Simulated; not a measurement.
Reactions of `CC[Si]O[SiH3]`.

Program: an electronic-structure code. Geometries: PBE0-D4/def2-TZVP. ΔE: electronic, gas phase. CCSD(T)/CBS is the MP2 limit (def2-TZVPP, def2-QZVPP) plus CCSD(T) − MP2 in def2-TZVPP, frozen cores. This one scheme is used for every species. DFT in def2-TZVPP. B3LYP here is the variant with VWN-RPA as its local correlation; programs differ in this. def2 core potentials past Kr. For I outer-core shells are correlated without core-valence functions, which leaves a few kJ/mol of doubt a bond. Each species was taken in one conformer, which may not be the lowest.

```
                                                               reaction  PBE0-D4 (kJ/mol)  B3LYP-D4 (kJ/mol)  ωB97X-V (kJ/mol)  CCSD(T)/CBS(def2) (kJ/mol)
                            `CC[Si]O[SiH3]` + H₂S → `CC[Si]S` + silanol                23                 38                37                          33
                                   `CC[Si]O[SiH3]` → `C=CO[SiH2][SiH3]`               111                119               116                         127
                   `CC[Si]O[SiH3]` + `N#CO` → `CCOC#N` + `[SiH]O[SiH3]`                63                 56                53                          60
`CC[Si]O[SiH3]` + `N[Si](O)(Cl)Cl` → `CC[Si]N` + `O[Si](Cl)(Cl)O[SiH3]`               -34                -32               -33                         -34
                            `CC[Si]O[SiH3]` → `[SiH]O[SiH3]` + ethylene               164                140               155                         144
                                   `CC[Si]O[SiH3]` → `C=C[SiH2]O[SiH3]`               -44                -53               -54                         -56
       `CC[Si]O[SiH3]` + `C[SiH](O)F` → `CCO[SiH](C)F` + `[SiH]O[SiH3]`                81                 74                72                          81
                            `CC[Si]O[SiH3]` + H–F → `CC[Si]F` + silanol               -20                -20               -27                         -19
          `CC[Si]O[SiH3]` + `CC[SiH2]I` → `[SiH3]C[SiH2]I` + `CC[Si]OC`               129                136               134                         139
           `CC[Si]O[SiH3]` + `BN[SiH3]` → `[SiH]O[SiH3]` + `CCBN[SiH3]`                 2                  4                 1                           3
```

Largest T1 diagnostic: 0.014, for `[SiH]O[SiH3]`.

Wall times of runs on species here (2 to 15 atoms): PBE0-D4/def2-TZVPP single point (22 runs), 0.15 to 6 s each on 2 to 4 threads, plus one NVIDIA H100 GPU for 2 of the runs; wB97X-V/def2-TZVPP single point (22 runs), 0.4 to 13 s each on 2 to 4 threads, plus one NVIDIA H100 GPU for 2 of the runs; CCSD(T)/def2-TZVPP single point (22 runs), 0.25 s to 6.5 min each on 2 to 4 threads, plus one NVIDIA H100 GPU for 4 of the runs; PBE0-D4/def2-TZVP vibrational analysis (16 runs), 1.2 s to 6.8 min each on 2 to 4 threads. They ran on various AMD EPYC, Arm Neoverse and Intel Xeon processors (where recorded). Some hosts and some GPUs were shared, so the times are rough. The program was a development build.
